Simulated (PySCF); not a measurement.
## Correlation energy of Mt⁷⁴⁺ (meitnerium, charge +74)

[Ar] 3d10 4s2 4p5, 2P determinant. Computed with PySCF 2.14 in an uncontracted even-tempered set (17 s from 14 bohr⁻², ratio 2.5; 14 p from 18 bohr⁻², ratio 2.5; 7 d from 32 bohr⁻², ratio 2.5; 4 f from 87 bohr⁻², ratio 2.7; 4 g from 130 bohr⁻², ratio 2.7), with the spin-free X2C one-electron Hamiltonian (Gaussian nucleus). Frozen: [Ne]; 25 electrons correlated; the 23 highest virtual orbitals of each spin left out.

MP2 pair energies summed by pair of shells (mhartree):

```json
{"pair": "3d-3d", "energy": "-422.86", "share (%)": "32.3"}
{"pair": "3p-3d", "energy": "-197.43", "share (%)": "15.1"}
{"pair": "3d-4p", "energy": "-189.33", "share (%)": "14.5"}
{"pair": "4p-4p", "energy": "-158.21", "share (%)": "12.1"}
{"pair": "3d-4s", "energy": "-62.68", "share (%)": "4.8"}
{"pair": "3p-3p", "energy": "-57.16", "share (%)": "4.4"}
{"pair": "3p-4p", "energy": "-48.97", "share (%)": "3.7"}
{"pair": "4s-4p", "energy": "-48.15", "share (%)": "3.7"}
{"pair": "3s-3d", "energy": "-43.80", "share (%)": "3.3"}
{"pair": "3s-3p", "energy": "-26.51", "share (%)": "2.0"}
{"pair": "3p-4s", "energy": "-24.90", "share (%)": "1.9"}
{"pair": "4s-4s", "energy": "-9.67", "share (%)": "0.7"}
{"pair": "3s-4p", "energy": "-9.08", "share (%)": "0.7"}
{"pair": "3s-3s", "energy": "-4.92", "share (%)": "0.4"}
{"pair": "3s-4s", "energy": "-4.04", "share (%)": "0.3"}
```

Total MP2 correlation energy: -1307.7 mhartree.

At this charge the one-electron X2C treatment keeps the bare 1/r₁₂, with no two-electron picture change or Breit term. The effect here is smaller than on the frozen 1s shell; and a scalar Hamiltonian misses the large spin-orbit splitting of the p shells, which matters for ns² → np² pairs.
